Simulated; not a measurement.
Values are calculated unless marked as measured or tabulated.
Problem. Species: Rg. Configuration: [Rn] 5f14 6d10 7s1 (a chosen configuration; the ground configuration is not known). Code: a radial shooting solver on a logarithmic mesh with Libxc functionals. Model: scalar-relativistic Kohn-Sham, LDA (Slater exchange, VWN5 correlation), spin-polarised, spherical densities, finite nucleus; open shells are filled with parallel spins first (spin-orbit coupling, left out, can overturn this in heavy ions); Fermi nuclear charge, rms radius 6.05 fm (estimated from 0.836 A^(1/3) + 0.57 fm); hard spherical wall at 10 bohr. Some entries of the table are withheld. Estimate them.

orbital,occ.,eigenvalue (eV),<1/r> (bohr^-1)
1s up,1,-187345.4,182.5
1s down,1,-187345.4,182.5
2s up,1,-37959.96,43.11
2s down,1,-37959.95,43.11
2p up,3,-28727.07,30.98
2p down,3,-28727.06,30.98
3s up,1,-10140.43,15.40
3s down,1,-10140.42,15.40
3p up,3,-7673.976,12.12
3p down,3,-7673.969,12.12
3d up,5,-6143.412,10.92
3d down,5,-6143.406,10.92
4s up,1,-2873.277,6.738
4s down,1,-2873.268,6.738
4p up,3,-2074.796,5.499
4p down,3,-2074.784,5.499
4d up,5,-1492.690,4.922
4d down,5,-1492.678,4.922
4f up,7,-947.5821,4.565
4f down,7,-947.5711,4.565
5s up,1,-732.9622,3.193
5s down,1,-732.9466,3.193
5p up,3,-467.1892,2.616
5p down,3,-467.1696,2.616
5d up,5,-256.2404,2.229
5d down,5,-256.2148,2.229
6s up,1,-126.3489,1.437
6s down,1,-126.3083,1.437
5f up,7,-63.3035,1.779
5f down,7,-63.2702,1.780
6p up,3,-56.4923,1.098
6p down,3,-56.3968,1.099
7s up,1,-8.8448,0.4947
7s down,0,-8.3370,0.4942
6d up,5,(1),0.7015
6d down,5,(2),0.7060
7p up,0,-0.9192,0.2910
7p down,0,-0.5961,0.2827
7d up,0,3.1248,0.1967
7d down,0,3.2143,0.1940
6f up,0,5.2598,0.1674
6f down,0,5.3392,0.1656

Solution. 
(1) 6d up eigenvalue (eV): -6.7629
(2) 6d down eigenvalue (eV): -6.4270

Run time: the calculation behind this needed 0.38 s on one thread (processor not recorded).
